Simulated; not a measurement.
All-electron atom: No35+ in [Kr] 4d10 4f14 5s2 5p5 (the NIST ground configuration).

Method: scalar-relativistic Kohn-Sham, r2SCAN, spin-polarised, spherical densities, finite nucleus; open shells are filled with parallel spins first (spin-orbit coupling, left out, can overturn this in heavy ions); meta-GGA in the generalised Kohn-Sham scheme; Fermi nuclear charge, rms radius 5.9 fm (estimated from 0.836 A^(1/3) + 0.57 fm); computed with a radial shooting solver on a logarithmic mesh with Libxc functionals.

Energy parts (hartree):
part                       energy
total                 -35977.6199
kinetic                44595.8346
electron-nucleus      -90280.1585
Hartree                10231.4938
exchange-correlation    -524.7899

Orbitals (lengths in bohr, moments of r in powers of bohr):
1s up: occ. 1; eigenvalue (hartree) -5557.846; <r> 0.01161
1s down: occ. 1; eigenvalue (hartree) -5557.821; <r> 0.01161
2s up: occ. 1; eigenvalue (hartree) -1117.951; <r> 0.04868
2s down: occ. 1; eigenvalue (hartree) -1117.945; <r> 0.04868
2p up: occ. 3; eigenvalue (hartree) -898.3476; <r> 0.04690
2p down: occ. 3; eigenvalue (hartree) -898.3328; <r> 0.04690
3s up: occ. 1; eigenvalue (hartree) -321.9772; <r> 0.1258
3s down: occ. 1; eigenvalue (hartree) -321.9677; <r> 0.1258
3p up: occ. 3; eigenvalue (hartree) -262.1738; <r> 0.1326
3p down: occ. 3; eigenvalue (hartree) -262.1628; <r> 0.1326
3d up: occ. 5; eigenvalue (hartree) -218.4507; <r> 0.1214
3d down: occ. 5; eigenvalue (hartree) -218.4384; <r> 0.1214
4s up: occ. 1; eigenvalue (hartree) -115.6192; <r> 0.2683
4s down: occ. 1; eigenvalue (hartree) -115.5972; <r> 0.2683
4p up: occ. 3; eigenvalue (hartree) -95.92212; <r> 0.2924
4p down: occ. 3; eigenvalue (hartree) -95.90234; <r> 0.2924
4d up: occ. 5; eigenvalue (hartree) -79.03641; <r> 0.3003
4d down: occ. 5; eigenvalue (hartree) -79.01357; <r> 0.3003
4f up: occ. 7; eigenvalue (hartree) -62.39809; <r> 0.2861
4f down: occ. 7; eigenvalue (hartree) -62.37376; <r> 0.2860
5s up: occ. 1; eigenvalue (hartree) -54.25904; <r> 0.5130
5s down: occ. 1; eigenvalue (hartree) -54.12662; <r> 0.5126
5p up: occ. 3; eigenvalue (hartree) -47.03088; <r> 0.5615
5p down: occ. 2; eigenvalue (hartree) -46.89180; <r> 0.5615

The highest occupied level is 5p down at -1276.0 eV. The spin density at the nucleus is -50.88 e/bohr^3 (1s -41.50, 2s 22.54, 3s 31.04, 4s 32.05, 5s -95.02). For comparison, the ionisation energy in NIST's Atomic Spectra Database is 1260 eV (theoretical). In exact Kohn-Sham theory the highest level is minus the ionisation energy, but local and semilocal functionals leave it too shallow, through self-interaction and a potential that decays too fast; potentials with the right tail come closer.

Timing: the calculation behind this took 0.26 s (wall time) on one thread (processor not recorded).
